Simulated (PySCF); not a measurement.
# What settings do to a single point of Eu(CN)3

The sound run of Eu(CN)3 (singlet in the valence; each metal's 4f electrons, 6 of them, lie in its core potential, out of spins and levels) uses PySCF 2.14.0, RKS PBE, Eu lcecp-1-SVP with ECP52, C def2-SVP, N def2-SVP; non-relativistic Hamiltonian with scalar-relativistic core potentials where named; density fitting; no spin-orbit coupling, grid (50, 194), threshold 1e-8 Eh and 55 cycles, at the relaxed geometry:

```xyz
7

Eu    0.0000    0.0000    0.0000
C     2.3829    0.0000    0.0000
N     3.5638    0.0000    0.0000
C    -1.1914    2.0636    0.0000
N    -1.7819    3.0864    0.0000
C    -1.1914   -2.0636    0.0000
N    -1.7819   -3.0863    0.0000
```

There Eu1 has a Mulliken charge of 1.23 e and the dipole about the centre of mass is 0.00 D. Each run below changes one thing and starts from free metal ions and neutral atoms unless it says otherwise; with 55 cycles, smearing, a level shift and second-order steps follow where DIIS fails, and their cycles count. Energy shifts count from the sound run. On f atoms grids over 110 angular points are at least (60, 302).

| change | outcome | cycles | energy shift (eV) | largest force component (eV/Å) | charge on Eu1 (e) | dipole about the centre of mass (D) |
| --- | --- | --- | --- | --- | --- | --- |
| threshold 0.001 | converged | 6 | 0.0021 | 0.01 | 1.23 | 0.00 |
| grid (99, 590) | converged | 9 | -0.0003 | 0.00 | 1.23 | 0.00 |
| charge changed by -3, spin kept, limit 77 cycles | refused | – | – | – | – | – |

(1) How does the run with this change end: start from a density of up to 30 smeared cycles (not counted)?

Forces carry noise of the integration grid, about 0.01 to 0.03 eV/Å.

A frequency check found unstable modes (1, the lowest at -37 cm⁻¹), so the relaxed geometry is a saddle point, or these are noise. An lcecp potential fixes the number of 4f electrons, so in runs with it no electron can move into or out of that shell.

Results:

(1) outcome converged, cycles 8, energy shift (eV) 0.0000, largest force component (eV/Å) 0.01, charge on Eu1 (e) 1.23, dipole about the centre of mass (D) 0.00.

Time and hardware: 5 of the runs behind this (PySCF; inputs of 7 atoms) took 5.1 to 29 s of wall time each (median 17 s), on 2 threads of Arm Neoverse V1. The hosts were shared, so the times are rough.
